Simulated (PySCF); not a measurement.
# Structure elucidation problem

Molecular formula: C₈H₉F₃. Simulated spectra:

1H NMR (500 MHz, computed): δ 2.23 (ttt, J = 3.4, 1.6, 1.4 Hz, 1H), 1.92 (m, 2H), 1.76 (m, 2H), 1.70 (m, 2H), 0.97 (m, 2H).

13C{1H} NMR (computed): δ 162.8 (C, ddd, J = 363.5, 352.1, 50.1 Hz), 135.7 (C, ddd, J = 294.1, 49.6, 17.5 Hz), 47.4 (C, ddd, J = 24.4, 5.6, 2.1 Hz), 43.4 (CH2, d, J = 1.9 Hz, 2C), 37.7 (CH), 30.3 (CH2), 29.8 (CH2, d, J = 4.3 Hz).

[PySCF 2.14: spin–spin couplings from B3LYP/pcJ-1 (spin–dipole term only in couplings to heteroatoms); coordinates at the PBE0-D3(BJ)/def2-SVP level; shieldings: GIAO PBE0/pcSseg-1; rapidly exchanging positions averaged; no relativistic terms; no solvent model; one conformer]

Shifts are taken against calculated references (same method and geometry level): TMS for 1H, 13C.

Question: Which candidate is it?
A. FC(F)=C(F)[C@]12CC[C@H](C1)C2
B. FC(F)=C(F)[C@@H]1C[C@H]2CC[C@H]21
C. C=C[C@@H]1CC(=C)[C@@H]1C(F)(F)F
D. FC(F)(F)C1=C[C@@H]2CC[C@H]1C2
E. C=CC(C=C)/C=C\C(F)(F)F

Answer: A. 

- The formula gives 3 degrees of unsaturation (2 rings in the answer).
- 7 carbon signals for 8 carbons: some carbons are equivalent by symmetry or fast rotation.
- Carbon types of the structure: 3 × C, 1 × CH, 4 × CH2, which accounts for all hydrogens.
- δC 162.8, 135.7: fully substituted alkene carbon; as expected for a trigonal carbon in a double bond.
- δC 47.4: allylic quaternary sp3 carbon; aliphatic region, no heteroatom directly attached.
- δC 43.4, 30.3, 29.8: sp3 CH2 in a ring; a saturated carbon with 2 carbon neighbours and no heteroatom attached.
- δC 37.7: sp3 CH in a ring; a saturated carbon with 3 carbon neighbours and no heteroatom attached.
- δH 1.92, 1.76, 1.70, 0.97: hydrogen on an sp3 CH2 in a ring.

The others: C=CC(C=C)/C=C\C(F)(F)F would give 6 carbon signals, not 7; FC(F)=C(F)[C@@H]1C[C@H]2CC[C@H]21 would give 8 carbon signals, not 7; FC(F)(F)C1=C[C@@H]2CC[C@H]1C2 would give 8 carbon signals, not 7; C=C[C@@H]1CC(=C)[C@@H]1C(F)(F)F would give 8 carbon signals, not 7.

C–F couplings over four or more bonds (about 3 Hz to the para carbon of a fluoroarene) are left out. Common functionals overestimate the size of one-bond C–F couplings by tens of Hz; these are unscaled. Multiplet labels drop couplings under 1 Hz and merge nearly equal ones. Couplings among chemically equivalent protons are left out too, so labels in AA′BB′ or AA′XX′ sets are apparent multiplicities. Unscaled 3J(H,H) at this level run about 10 % above measured values. Shifts are as computed. Against solution values, carbons near 30 ppm lie about +2 ppm off and those near 130 ppm about +5 ppm. Of 1309 compounds with measured shifts, 239 miss one by over three times the rms of a fit or turn the order of signals round; such compounds aren't used in these exercises.

Wall-clock times with 20 atoms in the input: PBE0/pcSseg-1 NMR shielding (5 runs), 20 to 67 s each; B3LYP/pcJ-1 indirect spin-spin coupling, 3.6 min. They ran on 2 threads of various AMD EPYC and Intel Xeon processors. The times give a sense of scale, and aren't a controlled comparison. The hosts were shared, so the times are rough.
